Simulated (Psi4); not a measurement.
Here is a job for Psi4.
```
memory 2 GB

molecule mol {
0 3
N    -0.000000   -0.000000   -0.577762
N     0.000000    0.000000    0.577762
}

set {
  basis def2-svp
  reference uks
  scf_type pk
  puream true
  d_convergence 1e-8
  dft_radial_points 99
  dft_spherical_points 590
}

energy('revpbe')
print_variables()
```

What does this run give for the <S^2>, total energy, dipole moment, number of basis functions, nuclear repulsion energy?


```yaml
"<S^2>": 2.003
total_energy: -109.162614 Ha
dipole_moment: 0.00 D
number_of_basis_functions: 28
nuclear_repulsion_energy: 22.4398 Eh
```

These values belong to the state on which the SCF converged, which isn't shown to be the lowest.
